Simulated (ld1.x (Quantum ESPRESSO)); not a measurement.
Building the TM potential for neodymium (LDA (PZ), scalar-relativistic).

ld1.x (Quantum ESPRESSO) 7.5 was run on this input:

```
&input
   title='Nd', zed=60., rel=1, dft='PZ', iswitch=3,
   config='[Xe] 4f3 5d1 6s2 6p0',
   nld=3, rlderiv=2.60, eminld=-5.0, emaxld=5.0, deld=0.02
 /
 &inputp
   pseudotype=2, tm=.true., lloc=1,
   nlcc=.false.,
   file_pseudopw='Nd.UPF', file_wfcaegen='ae.wfc', file_wfcncgen='nc.wfc', file_beta='beta', file_chi='chi'
 /
3
5S  1  0   2.00   0.00  0.65  0.65  0.0
5D  3  2   1.00   0.00  2.40  2.40  0.0
5P  2  1   6.00   0.00  1.45  1.45  0.0
 &test
   configts(1)='5s2 5p6 5d1 6s2 6p0'
 /
```

Command:

```bash
ld1.x < Nd.in > Nd.out
```

Resulting log (shortened: banner, matrices, multipoles, cross overlaps and the repeated all-electron block are left out):

```
[... start of the log left out ...]

     Message from routine run_pseudo:
     Warning: convergence not achieved
     Computing logarithmic derivative in   2.58422
     Computing the partial wave expansion
     R is outside the sphere for l=    0 j= 0.00
       no projector for channel:   1
     R is outside the sphere for l=    2 j= 0.00

     ---------------------- Testing the pseudopotential ----------------------

     Nd
     scalar relativistic calculation

     atomic number is 60.00   valence charge is 11.00
     dft =PZ   lsd =0 sic =0 latt =0  beta=0.20 tr2=1.0E-14
     mesh =1257 r(mesh) = 100.04854 xmin = -7.00 dx = 0.01250

     n l     nl             e AE (Ry)        e PS (Ry)    De AE-PS (Ry)
     1 0     5S   1( 2.00)       -3.22119       -3.22119        0.00000
     2 1     5P   1( 6.00)       -1.81928       -0.00000       -1.81928  !
     3 2     5D   1( 1.00)       -0.22511       -0.00000       -0.22511  !
     2 0     6S   1( 2.00)       -0.29504       -0.00679       -0.28825  !
     3 1     6P   1( 0.00)       -0.10329       -0.05259       -0.05069  !

     eps = 1.3E-03  iter =201

     Etot =  -19234.058425 Ry,   -9617.029213 Ha, -261692.696444 eV
     Etotps =   -12.799467 Ry,      -6.399734 Ha,    -174.145625 eV

     Ekin =       6.579670 Ry,       3.289835 Ha,      89.520971 eV
     Encl =     -24.300810 Ry,     -12.150405 Ha,    -330.629359 eV
     Ehrt =       6.955001 Ry,       3.477501 Ha,      94.627613 eV
     Ecxc =      -2.033329 Ry,      -1.016664 Ha,     -27.664850 eV

     ---------------------- End of pseudopotential test ----------------------
```

The run took about 2.5 s on one core of a shared server CPU.
